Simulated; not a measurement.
Values are calculated unless marked as measured or tabulated.
Species: Es III. Configuration: [Rn] 5f9 6f2 (not the ground configuration).

Code: a radial shooting solver on a logarithmic mesh with Libxc functionals. Model: scalar-relativistic Kohn-Sham, AM05, spin-polarised, spherical densities, finite nucleus; open shells are filled with parallel spins first (spin-orbit coupling, left out, can overturn this in heavy ions); Fermi nuclear charge, rms radius 5.85 fm (estimated from 0.836 A^(1/3) + 0.57 fm).

Energy parts (Ry):
total: -67553.9491
kinetic: 82068.5396
electron-nucleus: -173225.7280
Hartree: 24650.4981
exchange-correlation: -1047.2589

Orbitals (lengths in bohr, moments of r in powers of bohr):
orbital  occ.  eigenvalue (Ry)      <r^2>
1s up       1        -10211.06  0.0002116
1s down     1        -10211.06  0.0002116
2s up       1        -1967.361   0.003128
2s down     1        -1967.358   0.003128
2p up       3        -1589.976   0.002918
2p down     3        -1589.972   0.002918
3s up       1        -510.1064    0.02007
3s down     1        -510.0524    0.02007
3p up       3        -407.0937    0.02220
3p down     3        -407.0368    0.02220
3d up       5        -327.4376    0.01861
3d down     5        -327.3915    0.01861
4s up       1        -137.1825    0.09118
4s down     1        -137.1438    0.09118
4p up       3        -103.6213     0.1087
4p down     3        -103.5858     0.1087
4d up       5        -73.30584     0.1176
4d down     5        -73.26638     0.1175
4f up       7        -42.43814     0.1117
4f down     7        -42.38203     0.1116
5s up       1        -33.46665     0.3731
5s down     1        -33.30012     0.3719
5p up       3        -22.70964     0.4804
5p down     3        -22.50477     0.4788
5d up       5        -12.35841     0.6463
5d down     5        -12.12526     0.6448
5f up       7         -2.87523      1.305
5f down     2         -2.64841      1.346
6s up       1         -6.71365      1.721
6s down     1         -6.51275      1.745
6p up       3         -4.04648      2.596
6p down     3         -3.90145      2.652
6f up       2         -0.56406      26.04

The highest occupied level is 6f up at -7.674 eV. Spin moment in Bohr magnetons: 7. Summed over all electrons, <r^2> = 97.15 bohr^2, which gives a Langevin (diamagnetic) susceptibility term of -76.9 x 10^-6 cm^3/mol. The density falls to 0.001 e/bohr^3 at r = 5.57 bohr.

The calculation behind this took 0.44 s (wall time) on one thread (processor not recorded).
